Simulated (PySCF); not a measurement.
Al2(mu-F)2(F)4 (Al₂F₆), SMILES [F][Al]([F])[F].[F][Al]([F])[F] (of the two monomers; the molecule is their bridged dimer), neutral, multiplicity 1.

Geometry optimised at B3LYP-D3(BJ)/def2-SVP. The isomer is the one that the SMILES or the coordinates give; other isomers of the formula were not compared.

Method: TDA-PBE/def2-SVPD (PySCF).

Vertical excitations.  State labels are in the subgroup D2h.

Computed UV-visible absorptions:
```json
[
 {"state": "S1", "symmetry": "B2u", "energy (eV)": "7.66", "λ (nm)": "162", "f": "0.007", "main pairs": "HOMO→LUMO 100 %"},
 {"state": "S2", "symmetry": "B3g", "energy (eV)": "7.70", "λ (nm)": "161", "f": "0.000", "main pairs": "HOMO−1→LUMO 100 %"},
 {"state": "S3", "symmetry": "B1g", "energy (eV)": "7.80", "λ (nm)": "159", "f": "0.000", "main pairs": "HOMO−2→LUMO 100 %"},
 {"state": "S4", "symmetry": "Au", "energy (eV)": "7.88", "λ (nm)": "157", "f": "0.000", "main pairs": "HOMO−3→LUMO 100 %"},
 {"state": "S5", "symmetry": "B2g", "energy (eV)": "8.04", "λ (nm)": "154", "f": "0.000", "main pairs": "HOMO−4→LUMO 100 %"},
 {"state": "S6", "symmetry": "B1u", "energy (eV)": "8.13", "λ (nm)": "152", "f": "0.098", "main pairs": "HOMO−5→LUMO 99 %"},
 {"state": "S7", "symmetry": "Ag", "energy (eV)": "8.22", "λ (nm)": "151", "f": "0.000", "main pairs": "HOMO−7→LUMO 99 %"},
 {"state": "S8", "symmetry": "B3u", "energy (eV)": "8.23", "λ (nm)": "151", "f": "0.073", "main pairs": "HOMO−6→LUMO 99 %"},
 {"state": "S9", "symmetry": "B2u", "energy (eV)": "8.90", "λ (nm)": "139", "f": "0.042", "main pairs": "HOMO−8→LUMO 83 %, HOMO−1→LUMO+1 15 %"},
 {"state": "S10", "symmetry": "B3g", "energy (eV)": "8.99", "λ (nm)": "138", "f": "0.000", "main pairs": "HOMO−9→LUMO 52 %, HOMO→LUMO+1 47 %"},
 {"state": "T1", "symmetry": "B2u", "energy (eV)": "7.53", "λ (nm)": "165", "f": "0", "main pairs": "HOMO→LUMO 100 %"},
 {"state": "T2", "symmetry": "B3g", "energy (eV)": "7.58", "λ (nm)": "164", "f": "0", "main pairs": "HOMO−1→LUMO 100 %"},
 {"state": "T3", "symmetry": "B1g", "energy (eV)": "7.67", "λ (nm)": "162", "f": "0", "main pairs": "HOMO−2→LUMO 100 %"},
 {"state": "T4", "symmetry": "Au", "energy (eV)": "7.74", "λ (nm)": "160", "f": "0", "main pairs": "HOMO−3→LUMO 99 %"}
]
```
Triplets are in the Tamm–Dancoff approximation.
